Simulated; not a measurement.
Input (wB97X/def2-TZVPD):

Input:
```yaml
crystal:
  periodic: [false, false, false]
  atoms:
    - {symbol: B, position_ang: [-0.00000000, -0.00000000, -0.63426056]}
    - {symbol: O, position_ang: [-0.00000000, -0.00000000, -1.83903293]}
    - {symbol: Cl, position_ang: [0.00000000, 0.00000000, 1.05197449]}
basis:
  gaussian:
    orbitals: def2-TZVPD
hamiltonian:
  xc: {name: wB97X}
total_charge: -1
magnetization: {spin_polarized: true, initial_magnetization: 1}
```

Output:

```
Functional definition: wB97X
integrals: 0.05 GiB planned
638 factors; their error is unknown
integrals: 0.08 GiB planned
168 factors; integrals over basis functions are off by at most 9.3e-5 eV
mean field: 0.59 GiB planned
mean field evaluation 1: about -15245.0314 eV, gradient 2.3e1 eV
mean field evaluation 2: about -15244.3043 eV, gradient 3.3e1 eV
mean field evaluation 4: about -15247.8866 eV, gradient 1.1e0 eV
mean field evaluation 8: about -15247.9183 eV, gradient 1.2e-1 eV
mean field evaluation 16: about -15247.9412 eV, gradient 3.6e-3 eV
mean field evaluation 32: about -15247.3069 eV, gradient 3.1e0 eV
integrals: 0.12 GiB planned
a density is far from that of the atoms, so the factors are made again for it
805 factors; integrals over basis functions are off by at most 1.3e-3 eV
194 factors; integrals over basis functions are off by at most 4.0e-5 eV
mean field: 0.70 GiB planned
mean field -15247.94139224 eV, -560.3515107390 hartree, gradient 1.4e-5 eV, S^2 0.750797; 0 other end points of the search recorded, 0 dependent functions left out
reference -15247.94139516 eV, -560.3515108462 hartree; 16, 15 occupied and 107, 108 virtual orbitals, 805 factors
Total energy: -15247.94139516 eV, -560.3515108462 hartree
```
